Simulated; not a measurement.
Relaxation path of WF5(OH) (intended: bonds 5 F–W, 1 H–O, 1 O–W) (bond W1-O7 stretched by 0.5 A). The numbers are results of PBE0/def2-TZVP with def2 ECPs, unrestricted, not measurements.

```xyz
8

W     -0.1806     0.3827    -0.0829
F     -0.9629     2.0092    -0.4333
F      1.2250     1.3200     0.6975
F      0.6626     0.5126    -1.7373
F     -1.0868     0.3879     1.5434
F     -1.6522    -0.4220    -0.8905
O      0.8025    -1.6633     0.3631
H      1.1926    -2.5269     0.5400
```
Charge 0, spin multiplicity 3.

Energy above the end point at the optimiser's evaluations (trial steps that it rejected included):

| evaluation | kcal/mol |
|---|---|
| 1 | 20.86 |
| 4 | 10.16 |
| 6 | 9.08 |
| 9 | 3.78 |
| 12 | 2.11 |
| 14 | 1.96 |
| 17 | 1.76 |
| 19 | 1.49 |
| 22 | 0.58 |
| 25 | 0.18 |
| 27 | 0.00 |
| 30 | 0.00 |

Distances along the way (Å):

```tsv
evaluation	W1–O7	W1–F4	W1–F6
1	2.31	1.86	1.86
6	2.25	1.90	1.83
12	2.28	1.90	1.85
18	2.29	1.90	1.85
24	2.27	1.90	1.84
30	2.26	1.91	1.84
```

Outcome: the intended connectivity is kept, but the stretched W1–O7 bond does not spring back: it ends at 2.26 Å, much longer than a normal W(VI)–OH bond; minimum (Cs) on the triplet surface. Spin–orbit coupling is left out, which matters for heavy atoms. The multiplicity was held at 3; other spin states were not computed. As a d⁰ W(VI) compound, WF5(OH) is expected to have a closed-shell singlet ground state, so this path and its end geometry belong to an excited triplet. <S²> = 2.00.
